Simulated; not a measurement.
Numerical settings for neutral actinium, [Rn] 6d1 7s2. Calculated with a radial shooting solver on a logarithmic mesh with Libxc functionals: Dirac Kohn-Sham, PBE, spin-unpolarised, spherical densities, point nucleus; open shells fill j = l - 1/2 first. The defaults (mesh step 0.008 in ln r, mesh end at 40 bohr or more with all orbitals vanishing there, Anderson mixing 0.5 over 9 steps, residual threshold near 1e-9 with the energy settled to 1e-9 hartree or 1e-11 of itself, here a cap of 61 iterations) give E = -25786.091 hartree and 6d3/2 at -2.405 eV in 15 iterations. Run on one thread of a shared host, so times are rough (Intel(R) Xeon(R) 6975P-C): 0.16 s of CPU time, 0.16 s wall, 15 iterations on 2728 mesh points. Changes against that run (0 stands for a change within the tolerance of the run):

setting,iterations,converged,E (mhartree),e(6d3/2) (meV),CPU (s)
mesh step in ln r 0.03,15,yes,+0.0197,0,0.05
mesh step in ln r 0.012,15,yes,0,0,0.11
mesh step in ln r 0.05,19,yes,+0.37,-0.0116,0.04
mesh end (bohr) 1,14,level above zero,+6.01e+05,+1.3e+06,0.14
mesh end (bohr) 3,13,level above zero,+6.27e+03,+3.66e+04,0.12
residual threshold 1e-05,9,yes,0,+0.225,0.12
residual threshold 1e-13,23,yes,0,0,0.2
mixing 0.2,17,yes,0,0,0.19
"linear mixing, mixing 0.2",61,no,0,0,0.5
"linear mixing, mixing 0.8",48,yes,0,0,0.44
mixing history 3,16,yes,0,0,0.17
iteration cap 3,3,no,+13.3,-595,0.06

Settled on a wrong energy, with an occupied level pushed above zero by the early mesh end: mesh end (bohr) 1 (+601 hartree); mesh end (bohr) 3 (+6.27 hartree). Apart from these: no run marked as converged misses the energy by more than 1 mhartree. A mesh that ends early acts as a hard wall.
